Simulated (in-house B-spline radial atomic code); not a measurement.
## RPA and G0W0 on LDA exchange-only: Mc V (Mc4+)

Configuration [Rn] 5f14 6d10 7s1, highest spin, mean-field start LDA exchange-only. Computed with an all-electron radial atomic-structure program (B-spline basis): all electrons, scalar-relativistic (spin-free one-electron X2C), finite nucleus, each spin shell either full or empty, empty states to l = 9 with an (l + 1/2)⁻⁴ tail; G0W0 by contour deformation at full frequency.

The configuration is carried over from the isoelectronic series.

Without the two-electron picture change, the correlation of inner shells comes somewhat too large for so heavy an element.

RPA overbinds a lone outer s electron by self-correlation, and G0W0 tends to as well.

Command:
```bash
python run_gw.py task.json out
```
Settings (radii: box in bohr, nucleus in fm):
```
Z                        115
electrons                111
configuration            [Rn] 5f14 6d10 7s1
hamiltonian              x2c
method                   lda,
lmax                     9
rms_radius               6.10357
spin_polarised           True
box_radius               11.96
intervals                66
```

Cost of the run: 24 s on 1 thread of Arm Neoverse N1, with other jobs on the host.

Energies (hartree):

| term | value |
| --- | --- |
| mean-field total | -50522.97590 |
| Hartree-Fock functional on these orbitals | -50546.80321 |
| direct second order | -12.539 |
| second-order exchange | 2.9994 |
| SOSEX correction | 2.8478 |

**Question.** What is the RPA correlation energy, and what remains with SOSEX?

**Answer.** RPA gives -11.093 hartree (-2.72 eV per electron); RPA + SOSEX gives -8.2456, and the second-order doubles -9.5395 hartree (no singles). SOSEX takes back 26 % of the RPA value.

Quasi-particle levels (eV):

```tsv
level	occupied	mean field	Σx - vxc	Σc	QP weight	G0W0
7s up	yes	-53.39	-5.61	?	?	?
6d down	yes	-57.78	-8.81	-0.85	0.878	-67.44
6d up	yes	-58.34	-9.14	-0.67	0.877	-68.14
7s down	no	-52.38	6.15	-2.83	0.949	-49.05
```

G0W0 = mean field + (Σx - vxc) + Σc, with Σc (partial-wave tail included) taken at the quasi-particle energy. Only the outer levels were computed. Levels of low weight are left out.

**Question.** Where does G0W0 put 7s up?

**Answer.** At -60.25 eV, with Σc = -1.26 eV and a quasi-particle weight of 0.851.
